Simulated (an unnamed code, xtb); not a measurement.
Relative energy of two isomers of C5H4F3O+

Structure a: `C=C[C@H](C#[O+])C(F)(F)F`, a singlet. Structure b: `[O+]#CC/C=C/C(F)(F)F`, a singlet. Both are isolated ions in the gas phase, relaxed with PBE-D3(BJ)/def2-SVP; the shapes shown needn't be the lowest conformers.

a (Å):

```yaml
atoms:
  - { symbol: C, position_ang: [0.7310, 0.6889, -0.9798] }
  - { symbol: C, position_ang: [-0.5232, 1.1717, -0.9511] }
  - { symbol: C, position_ang: [-1.6553, 0.5426, -1.7671] }
  - { symbol: C, position_ang: [-1.8668, 1.4234, -2.8810] }
  - { symbol: C, position_ang: [-3.0054, 0.3193, -0.9607] }
  - { symbol: F, position_ang: [-3.4079, 1.4890, -0.4543] }
  - { symbol: F, position_ang: [-2.7577, -0.5447, 0.0102] }
  - { symbol: F, position_ang: [-3.9342, -0.1559, -1.7942] }
  - { symbol: O, position_ang: [-1.9620, 2.1741, -3.7281] }
  - { symbol: H, position_ang: [1.5038, 1.1342, -0.3326] }
  - { symbol: H, position_ang: [1.0337, -0.1623, -1.6122] }
  - { symbol: H, position_ang: [-0.8206, 2.0358, -0.3349] }
  - { symbol: H, position_ang: [-1.3663, -0.4430, -2.2069] }
```

b (Å):

```xyz
13

C     1.2932    2.5561   -1.7052
C     0.8328    1.3971   -2.4153
C    -0.2951    0.7610   -1.6005
C    -0.1022   -0.3364   -0.8515
C    -1.2407   -0.9952   -0.0912
F    -2.3993   -0.3349   -0.2618
F    -1.3890   -2.2582   -0.5163
F    -0.9347   -1.0070    1.2178
O     1.5996    3.4478   -1.0743
H     0.5161    1.7364   -3.4327
H     1.7221    0.7343   -2.5494
H    -1.2832    1.2431   -1.6714
H     0.8722   -0.8439   -0.7503
```

Quicker runs give these differences E(b) − E(a): GFN2-xTB −43.5 kJ/mol; HF/STO-3G −21.6 kJ/mol (at GFN2-xTB geometries); r2SCAN-D4/def2-SVP −19.7 kJ/mol (at GFN2-xTB geometries).

Problem. Estimate E(b) − E(a) at the level CCSD(T)/def2-SVP + ΔMP2/def2-TZVPP.

Solution. Calculated at CCSD(T)/def2-SVP + ΔMP2/def2-TZVPP: E(b) − E(a) = −21.8 kJ/mol, so structure b lies lower.

How the difference moves with the method:

```json
{"level": "GFN2-xTB", "geometry": "GFN2-xTB", "E(b) − E(a) (kJ/mol)": "−43.5", "departure from the last row (kJ/mol)": "−21.7", "job, with rough time for the two": "optimisation"}
{"level": "HF/STO-3G", "geometry": "GFN2-xTB", "E(b) − E(a) (kJ/mol)": "−21.6", "departure from the last row (kJ/mol)": "+0.3", "job, with rough time for the two": "single point, 0.42 s"}
{"level": "r2SCAN-D4/def2-SVP", "geometry": "GFN2-xTB", "E(b) − E(a) (kJ/mol)": "−19.7", "departure from the last row (kJ/mol)": "+2.1", "job, with rough time for the two": "single point, 4.1 s"}
{"level": "PBE-D3(BJ)/def2-SVP", "geometry": "PBE-D3(BJ)/def2-SVP", "E(b) − E(a) (kJ/mol)": "−17.5", "departure from the last row (kJ/mol)": "+4.3", "job, with rough time for the two": "optimisation, 32 s"}
{"level": "HF/def2-SVP", "geometry": "PBE-D3(BJ)/def2-SVP", "E(b) − E(a) (kJ/mol)": "−31.7", "departure from the last row (kJ/mol)": "−9.9", "job, with rough time for the two": "part of the CCSD(T) run"}
{"level": "MP2/def2-SVP", "geometry": "PBE-D3(BJ)/def2-SVP", "E(b) − E(a) (kJ/mol)": "−19.0", "departure from the last row (kJ/mol)": "+2.8", "job, with rough time for the two": "part of the CCSD(T) run"}
{"level": "CCSD(T)/def2-SVP", "geometry": "PBE-D3(BJ)/def2-SVP", "E(b) − E(a) (kJ/mol)": "−19.5", "departure from the last row (kJ/mol)": "+2.3", "job, with rough time for the two": "single point"}
{"level": "CCSD(T)/def2-SVP + ΔMP2/def2-TZVPP", "geometry": "PBE-D3(BJ)/def2-SVP", "E(b) − E(a) (kJ/mol)": "−21.8", "departure from the last row (kJ/mol)": "", "job, with rough time for the two": "single point, 2.2 min"}
```

As drawn, both hold the same kinds of bond in the same numbers.

None of the levels shown reverses the order. The largest departure from CCSD(T)/def2-SVP + ΔMP2/def2-TZVPP is that of GFN2-xTB, 21.7 kJ/mol. The last row adds to CCSD(T) the change of the MP2 difference between the two basis sets, here −2.3 kJ/mol.

With thermal terms from frequencies at re-optimised GFN2-xTB minima (ideal gas, soft modes damped towards free rotors, one conformer each, 298.15 K, 1 atm): on the last row, ΔE + ΔZPE = −21.5, ΔH = −21.6, ΔG = −22.4 kJ/mol.

The correlated steps freeze 9 core orbitals. Mirror images aren't counted in ΔG. Run with the unnamed code, xtb 6.7.1; the last row on 4 threads of Arm Neoverse V1 on a shared host.
